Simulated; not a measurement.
`C[SiH2][Al]1[CH2][SiH2]1` + `[O]=[V]([OH])([OH])[OH]` → `C[O][V](=[O])([OH])[OH]` + `[SiH3][Al]1[CH2][SiH2]1`  (substitution at a C–Si bond)

Calculated with an electronic-structure code (gas phase, PBE0-D4/def2-TZVP geometries, no zero-point term in ΔE). CBS: MP2 limit from def2 TZ/QZ plus the TZ coupled-cluster correction, frozen cores. Functionals use def2-TZVPP. For V outer-core shells are correlated without core-valence functions, which leaves a few kJ/mol of doubt a bond. Scalar relativity is left out up to krypton. One conformer a species, not always the lowest.

`C[SiH2][Al]1[CH2][SiH2]1`:

Cartesian coordinates in Å:
```
C -0.194 0.337 -2.966
Si 0.706 -0.636 -1.634
Al 0.015 -0.070 0.645
C 0.460 -0.398 2.530
Si -1.062 0.769 2.547
H -0.006 1.407 -2.859
H 0.141 0.029 -3.959
H -1.271 0.176 -2.902
H 2.179 -0.429 -1.758
H 0.462 -2.098 -1.821
H 1.379 -0.013 2.975
H 0.267 -1.402 2.917
H -0.787 2.122 3.104
H -2.287 0.206 3.179
```

`[O]=[V]([OH])([OH])[OH]`:

Cartesian coordinates in Å:
```
O 0.746 1.340 -0.348
V 0.008 0.014 -0.004
O -1.449 -0.119 -0.990
O -0.434 0.017 1.704
O 1.073 -1.352 -0.336
H -1.687 0.563 -1.624
H -0.219 0.759 2.275
H 1.962 -1.221 -0.677
```

`C[O][V](=[O])([OH])[OH]`:

```xyz
11

C     0.302   -0.572   -1.853
O     0.177   -0.687   -0.461
V    -0.186    0.424    0.831
O    -0.261    1.870    0.256
O     1.084    0.298    2.057
O    -1.776    0.057    1.534
H     0.252    0.474   -2.169
H    -0.503   -1.132   -2.337
H     1.262   -0.997   -2.161
H     1.545    1.078    2.376
H    -1.896   -0.814    1.926
```

`[SiH3][Al]1[CH2][SiH2]1`:

Cartesian coordinates in Å:
```
Si 2.082 -1.574 0.374
Al 0.126 -0.112 0.244
C -0.892 0.974 -1.035
Si -1.842 1.088 0.625
H 1.659 -2.962 0.032
H 3.140 -1.163 -0.590
H 2.672 -1.595 1.740
H -0.362 1.904 -1.270
H -1.414 0.625 -1.926
H -2.026 2.447 1.204
H -3.144 0.367 0.603
```

```tsv
level	ΔE (kcal/mol)
ωB97X-V	19.7
B2PLYP	18.9
HF/def2-TZVPP	18.1
CCSD/def2-TZVPP	19.9
CCSD(T)/def2-TZVPP	19.8
MP2/def2-QZVPP	20.7
HF/CBS(def2)	18.0
CCSD/CBS(def2)	20.8
```

What does CCSD(T)/CBS give? (Best estimate.)

Computed: +20.6 kcal/mol. The listed levels differ from it by -0.9, -1.7, -2.5, -0.7, -0.8, 0.1, -2.6, 0.2 kcal/mol.

Largest T1 diagnostic among the species: 0.032, so the coupled-cluster value is less sure than usual.

In def2-TZVPP, CCSD(T) changes the Hartree–Fock value by +1.7 kcal/mol (the triples alone add −0.2 kcal/mol) and MP2 changes it by +2.2 kcal/mol. From PBE to PBE0 (25 % exact exchange), in def2-TZVPP and without D4, ΔE moves by +0.9 kcal/mol.

CCSD(T)/CBS has its own doubt, a few kJ/mol and more with outer-core shells, so smaller differences from it don't rank the levels.

Wall times of runs on species here (8 to 14 atoms): PBE0-D4/def2-TZVPP single point (4 runs), 2.8 to 7 s each on 2 to 4 threads, plus one NVIDIA H100 GPU for one of the runs; PBE0-D4/def2-TZVP relaxation (4 runs), 14 to 53 s each on 2 to 4 threads, plus one NVIDIA H100 GPU for one of the runs; PBE0-D4/def2-TZVP vibrational analysis (3 runs), 86 s to 4.2 min each on 2 to 4 threads, plus one NVIDIA H100 GPU for one of the runs; CCSD(T)/def2-TZVPP single point (4 runs), 13 s to 15 min each on 2 to 4 threads, plus one NVIDIA H100 GPU for one of the runs. They ran on Arm Neoverse V1 or Arm Neoverse V2 (where recorded). Some hosts and some GPUs were shared, so the times are rough. The program was a development build.
